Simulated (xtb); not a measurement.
xtb was given this input, which sets GeI4 to a septet (six unpaired electrons) at a fixed, distorted geometry. This is an excited state: the molecule's ground state is a closed-shell singlet.
```
$ xtb mol.xyz --gfn 1 --chrg 0 --uhf 6 --json

# file mol.xyz
5

I     -0.64226172     2.80508033    -0.74452314
Ge    -0.26333692     0.04304399    -0.11471791
I     -1.70071416    -2.42210698    -0.27615139
I      0.47122681     0.12487011     2.45849719
I      2.03074494    -0.53383228    -1.36855901
```

Q: What does this run give for the dipole moment, total energy, partial charges in atom order?

A: 
```
Property                                                              Result
-----------------------------  ---------------------------------------------
dipole moment                                                         0.29 D
total energy                                                     -17.1384 Eh
partial charges in atom order  I1 0.04, Ge2 -0.17, I3 0.04, I4 0.04, I5 0.04
```
